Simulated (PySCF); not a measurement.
C₂H₅AlFN (SMILES CC#N.[F][AlH2]), singlet, geometry from GFN2-xTB (such geometries of metal compounds can be far from the true shape); HF/6-31G, C-PCM(toluene) in PySCF.

Here is a job for PySCF.
```python
from pyscf import gto, scf, solvent

mol = gto.Mole()
mol.atom = '''
    Al   -1.075807   -0.028832   -1.182424
    H    -1.329015   -1.250406   -2.079200
    H    -2.227025    0.595130   -0.352749
    F     0.081249    1.054930   -1.686691
    C     1.405170   -0.097168    2.416501
    C     0.615645   -0.441540    1.285086
    N    -0.019462   -0.745248    0.380274
    H     1.134322    0.905619    2.747513
    H     2.459822   -0.113051    2.141100
    H     1.227487   -0.807864    3.223631
'''
mol.basis = '6-31g'
mol.charge = 0
mol.spin = 0
mol.verbose = 4
mol.build()

mf = scf.RHF(mol)
mf = mf.PCM()
mf.with_solvent.method = 'C-PCM'
mf.with_solvent.eps = 2.3741
mf.kernel()
```

What the program printed (banner, timings and long lists left out):

```
PySCF version 2.14.0

[INPUT] verbose = 4
[INPUT] num. atoms = 10
[INPUT] num. electrons = 46
[INPUT] charge = 0
[INPUT] spin (= nelec alpha-beta = 2S) = 0
[INPUT] symmetry False subgroup None
[INPUT] Mole.unit = angstrom
[INPUT] Symbol           X                Y                Z      unit          X                Y                Z       unit  Magmom
[...]
nuclear repulsion = 196.62281700985
number of shells = 37
number of NR pGTOs = 154
number of NR cGTOs = 59
basis = 6-31g
ecp = {}

******** <class 'pyscf.solvent._attach_solvent.PCMRHF'> ********
method = PCMRHF
initial guess = minao
damping factor = 0
level_shift factor = 0
DIIS = <class 'pyscf.scf.diis.CDIIS'>
diis_start_cycle = 1
diis_space = 8
diis_damp = 0
SCF conv_tol = 1e-09
SCF conv_tol_grad = None
SCF max_cycles = 50
direct_scf = True
direct_scf_tol = 1e-13
******** <class 'pyscf.solvent.pcm.PCM'> (In testing) ********

WARN: PCM is an experimental feature. It is still in testing.
Features and APIs may be changed in the future.

lebedev_order = 29 (302 grids per sphere)
eps = 2.3741
frozen = False
Set gradient conv threshold to 3.16228e-05
Initial guess from minao.
PCM E_diel = -0.000468299975801278
Solvent Energy = -0.000468299975801278
init E= -474.821408885364
[...]
PCM E_diel = -0.0253638088813287
Solvent Energy = -0.0253638088813287
cycle= 1 E= -474.300971456674  delta_E= 0.52  |g|= 0.683  |ddm|= 2.68
[...]
PCM E_diel = -0.0142079346483121
Solvent Energy = -0.0142079346483121
cycle= 2 E= -474.379861947863  delta_E= -0.0789  |g|= 0.464  |ddm|=    1
[...]
PCM E_diel = -0.017719387354226
Solvent Energy = -0.017719387354226
cycle= 3 E= -474.418779703615  delta_E= -0.0389  |g|= 0.0679  |ddm|= 0.326
[...]
PCM E_diel = -0.0167027953132208
Solvent Energy = -0.0167027953132208
cycle= 4 E= -474.420179914778  delta_E= -0.0014  |g|= 0.0369  |ddm|= 0.108
[...]
PCM E_diel = -0.0168372665648301
Solvent Energy = -0.0168372665648301
cycle= 5 E= -474.420501715292  delta_E= -0.000322  |g|= 0.00585  |ddm|= 0.0415
[...]
PCM E_diel = -0.0167737386867429
Solvent Energy = -0.0167737386867429
cycle= 6 E= -474.420516580131  delta_E= -1.49e-05  |g|= 0.00248  |ddm|= 0.00953
[...]
PCM E_diel = -0.0167612032538142
Solvent Energy = -0.0167612032538142
cycle= 7 E= -474.420519204273  delta_E= -2.62e-06  |g|= 0.000504  |ddm|= 0.00508
[...]
PCM E_diel = -0.016757883551552
Solvent Energy = -0.016757883551552
cycle= 8 E= -474.420519398885  delta_E= -1.95e-07  |g|= 0.000196  |ddm|= 0.00103
[...]
PCM E_diel = -0.0167574006781581
Solvent Energy = -0.0167574006781581
cycle= 9 E= -474.420519445953  delta_E= -4.71e-08  |g|= 0.000105  |ddm|= 0.000403
[...]
PCM E_diel = -0.016757430526965
Solvent Energy = -0.016757430526965
cycle= 10 E= -474.420519464051  delta_E= -1.81e-08  |g|= 3.72e-05  |ddm|= 0.000324
[...]
PCM E_diel = -0.0167576190454711
Solvent Energy = -0.0167576190454711
cycle= 11 E= -474.420519465961  delta_E= -1.91e-09  |g|= 3.34e-06  |ddm|= 0.000139
[...]
PCM E_diel = -0.0167576469524934
Solvent Energy = -0.0167576469524934
cycle= 12 E= -474.420519465967  delta_E= -6.03e-12  |g|= 1.47e-06  |ddm|= 9.5e-06
[...]
PCM E_diel = -0.0167576360020985
Solvent Energy = -0.0167576360020985
Extra cycle  E= -474.420519465971  delta_E= -3.75e-12  |g|= 8.7e-07  |ddm|= 2.64e-06
converged SCF energy = -474.420519465971
```
